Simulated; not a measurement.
Values are calculated unless marked as measured or tabulated.
Species: Po3+. Configuration: [Hg] 6p0.5 5f0.5 (fractional occupations, a model configuration).

Level of theory: non-relativistic Kohn-Sham, LDA (Slater exchange, Perdew-Wang correlation), spin-polarised, spherical densities, point nucleus; open shells are filled with parallel spins first (spin-orbit coupling, left out, can overturn this in heavy ions); relativity is left out, which matters for an element this heavy (a radial shooting solver on a logarithmic mesh with Libxc functionals).

Energy parts (eV):
part                       energy
total                  -562432.35
kinetic                 562258.50
electron-nucleus      -1335476.43
Hartree                 220770.69
exchange-correlation     -9985.12

Orbitals (lengths in bohr, moments of r in powers of bohr):
[
 {"orbital": "1s up", "occ.": "1", "eigenvalue (eV)": "-83051.20", "<r^4>": "4.742e-07"},
 {"orbital": "1s down", "occ.": "1", "eigenvalue (eV)": "-83051.19", "<r^4>": "4.742e-07"},
 {"orbital": "2s up", "occ.": "1", "eigenvalue (eV)": "-14105.13", "<r^4>": "0.00007544"},
 {"orbital": "2s down", "occ.": "1", "eigenvalue (eV)": "-14105.13", "<r^4>": "0.00007544"},
 {"orbital": "2p up", "occ.": "3", "eigenvalue (eV)": "-13601.65", "<r^4>": "0.00004700"},
 {"orbital": "2p down", "occ.": "3", "eigenvalue (eV)": "-13601.65", "<r^4>": "0.00004700"},
 {"orbital": "3s up", "occ.": "1", "eigenvalue (eV)": "-3424.772", "<r^4>": "0.002509"},
 {"orbital": "3s down", "occ.": "1", "eigenvalue (eV)": "-3424.757", "<r^4>": "0.002509"},
 {"orbital": "3p up", "occ.": "3", "eigenvalue (eV)": "-3183.000", "<r^4>": "0.002199"},
 {"orbital": "3p down", "occ.": "3", "eigenvalue (eV)": "-3182.984", "<r^4>": "0.002199"},
 {"orbital": "3d up", "occ.": "5", "eigenvalue (eV)": "-2730.145", "<r^4>": "0.001438"},
 {"orbital": "3d down", "occ.": "5", "eigenvalue (eV)": "-2730.132", "<r^4>": "0.001438"},
 {"orbital": "4s up", "occ.": "1", "eigenvalue (eV)": "-802.5876", "<r^4>": "0.05293"},
 {"orbital": "4s down", "occ.": "1", "eigenvalue (eV)": "-802.5716", "<r^4>": "0.05292"},
 {"orbital": "4p up", "occ.": "3", "eigenvalue (eV)": "-695.3417", "<r^4>": "0.05590"},
 {"orbital": "4p down", "occ.": "3", "eigenvalue (eV)": "-695.3250", "<r^4>": "0.05590"},
 {"orbital": "4d up", "occ.": "5", "eigenvalue (eV)": "-496.4758", "<r^4>": "0.06256"},
 {"orbital": "4d down", "occ.": "5", "eigenvalue (eV)": "-496.4581", "<r^4>": "0.06255"},
 {"orbital": "4f up", "occ.": "7", "eigenvalue (eV)": "-225.2545", "<r^4>": "0.08222"},
 {"orbital": "4f down", "occ.": "7", "eigenvalue (eV)": "-225.2336", "<r^4>": "0.08220"},
 {"orbital": "5s up", "occ.": "1", "eigenvalue (eV)": "-165.7164", "<r^4>": "1.180"},
 {"orbital": "5s down", "occ.": "1", "eigenvalue (eV)": "-165.6383", "<r^4>": "1.177"},
 {"orbital": "5p up", "occ.": "3", "eigenvalue (eV)": "-128.3487", "<r^4>": "1.570"},
 {"orbital": "5p down", "occ.": "3", "eigenvalue (eV)": "-128.2545", "<r^4>": "1.565"},
 {"orbital": "5d up", "occ.": "5", "eigenvalue (eV)": "-66.4398", "<r^4>": "3.646"},
 {"orbital": "5d down", "occ.": "5", "eigenvalue (eV)": "-66.2703", "<r^4>": "3.600"},
 {"orbital": "6s up", "occ.": "1", "eigenvalue (eV)": "-39.5501", "<r^4>": "36.43"},
 {"orbital": "6s down", "occ.": "1", "eigenvalue (eV)": "-38.9051", "<r^4>": "36.19"},
 {"orbital": "6p up", "occ.": "0.5", "eigenvalue (eV)": "-30.5049", "<r^4>": "61.32"},
 {"orbital": "6p down", "occ.": "0", "eigenvalue (eV)": "-29.8113", "<r^4>": "61.59"},
 {"orbital": "6d up", "occ.": "0", "eigenvalue (eV)": "-17.8906", "<r^4>": "211.5"},
 {"orbital": "6d down", "occ.": "0", "eigenvalue (eV)": "-17.2552", "<r^4>": "223.7"},
 {"orbital": "7s up", "occ.": "0", "eigenvalue (eV)": "-16.0128", "<r^4>": "596.6"},
 {"orbital": "7s down", "occ.": "0", "eigenvalue (eV)": "-15.6203", "<r^4>": "628.1"},
 {"orbital": "5f up", "occ.": "0.5", "eigenvalue (eV)": "-13.9975", "<r^4>": "161.4"},
 {"orbital": "5f down", "occ.": "0", "eigenvalue (eV)": "-13.4105", "<r^4>": "172.6"},
 {"orbital": "7p up", "occ.": "0", "eigenvalue (eV)": "-13.0724", "<r^4>": "996.3"},
 {"orbital": "7p down", "occ.": "0", "eigenvalue (eV)": "-12.7722", "<r^4>": "1057"},
 {"orbital": "6f up", "occ.": "0", "eigenvalue (eV)": "-7.5403", "<r^4>": "3164"},
 {"orbital": "6f down", "occ.": "0", "eigenvalue (eV)": "-7.3870", "<r^4>": "3431"}
]

The highest occupied level is 5f up at -13.997 eV. The configuration is held as typed, so some empty levels lie below it. The spin density at the nucleus is -0.6814 e/bohr^3 (1s -0.0225, 2s 0.0007, 3s -0.0046, 4s -0.0005, 5s -0.1490, 6s -0.5055).

The calculation behind this took 0.32 s (wall time) on one thread (processor not recorded).
